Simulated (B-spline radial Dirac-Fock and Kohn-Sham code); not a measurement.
**Auger decay of the 3d3/2 hole in Es⁶⁺**

System: einsteinium as Es⁶⁺ in the configuration [Rn] 5f7.

Input file task.json (cfg lists n, l and occupation; rrms is the nuclear radius in fm):

```json
{"items": [{
  "Z": 99,
  "q": 6,
  "cfg": [[1, 0, 2], [2, 0, 2], [2, 1, 6], [3, 0, 2], [3, 1, 6], [3, 2, 10], [4, 0, 2], [4, 1, 6], [4, 2, 10], [4, 3, 14], [5, 0, 2], [5, 1, 6], [5, 2, 10], [5, 3, 7], [6, 0, 2], [6, 1, 6]],
  "A": 252,
  "rrms": 5.8505,
  "do": ["binding", "quiet", "decay"],
  "holes": ["K", "L1", "L2", "L3", "M1", "M2", "M3", "M4", "M5", "N1", "N2", "N3", "N4", "N5", "N6", "N7"]
}]}
```

Command: `python xray_run.py task.json out`

Calculated with an atomic code on a B-spline grid, using independent-particle rates on relativistic LDA orbitals of the hole state (multipoles up to L = 3, Coulomb Auger matrix elements, transition energies from Dirac-Fock). Kinetic energies are configuration averages from the vacuum level; the two-hole energies are estimated from single-hole states.

| transition | kinetic energy (eV) | width (meV) | share (%) |
| --- | --- | --- | --- |
| M4-M5O6 | 129.9 | 134 | 3.3 |
| M4-N1N4 | 1551.4 | 117 | 2.9 |
| M4-N3N4 | 2101.5 | 195 | 4.8 |
| M4-N4N4 | 2408.0 | 185 | 4.5 |
| M4-N4N5 | 2470.9 | 358 | 8.7 |
| M4-N4N6 | 2879.2 | 233 | 5.7 |
| M4-N4N7 | 2892.4 | 271 | 6.6 |
| M4-N5N6 | 2939.4 | 283 | 6.9 |
| M4-N6N6 | 3344.3 | 281 | 6.9 |
| M4-N6N7 | 3360.1 | 801 | 19.5 |

The listed channels hold 70 % of the non-radiative rate. Summed by principal shells, of 4.10 eV in all: MNN 76.2 %, MNO 17.9 %, MMO 3.6 %, MOO 1.1 %, MNP 0.8 %, MMP 0.3 %.
